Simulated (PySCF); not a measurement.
## Telling isomers of C2H7F3OSi2 apart by NMR

Non-relativistic, averaged over atoms made equivalent by symmetry, fast rotation or ring inversion, no solvent, one conformer. σ from GIAO-PBE0/pcSseg-1; coordinates at the GFN2-xTB level; PySCF.

Shifts are taken against calculated references (same method and geometry level): TMS for 1H (σref 31.72) and 13C (σref 186.93). Splittings of carbon signals by F and P are missing where no couplings were computed. Where no couplings were computed, multiplicities follow the n + 1 count of equivalent neighbours, and m marks all less simple cases (inequivalent or close neighbours, rings, F or P nearby). Shifts are as computed. Against solution values, carbons near 30 ppm lie about +3 ppm off and those near 130 ppm about +5 ppm. Of 1309 compounds with measured shifts, 239 miss one by over three times the rms of a fit or turn the order of signals round; such compounds aren't used in these exercises.

(1) Tabulate the signals of `FC(F)(F)OC([SiH3])[SiH3]`, `F[Si](F)(F)OCC[SiH3]` and their relative energies.

(2) What is the quickest way to tell FC(F)(F)OC([SiH3])[SiH3] from F[Si](F)(F)OCC[SiH3]?

Answers

(1) 
```json
{"SMILES": "FC(F)(F)OC([SiH3])[SiH3]", "carbon types": "1×C 1×CH", "δC": "131.3, 61.8", "δH": "4.44 (sept, 1H), 4.16 (d, 6H)", "E rel. (kcal/mol)": "146.7"}
{"SMILES": "F[Si](F)(F)OCC[SiH3]", "carbon types": "2×CH2", "δC": "67.0, 15.6", "δH": "4.24 (t, 2H), 3.80 (t, 3H), 1.39 (m, 2H)", "E rel. (kcal/mol)": "0.0"}
```

Energies are electronic energies at PBE0/pcSseg-1 on these geometries, without zero-point or thermal terms, each for the one conformer computed, which needn't be the lowest.

(2) Both give the same number of carbon signals, but DEPT or the intensities differ. The first has a CF3 carbon (C) at 131.3 ppm, the second an sp3 CH2 bonded to O at 67.0 ppm.

Time and hardware: of two timed runs behind this (PBE0/pcSseg-1 NMR shielding; inputs of 15 atoms), the shorter needed 34 s of wall time and the longer 66 s, on one thread of Arm Neoverse N1 or Intel Xeon Platinum 8259CL. The hosts were shared with other jobs.
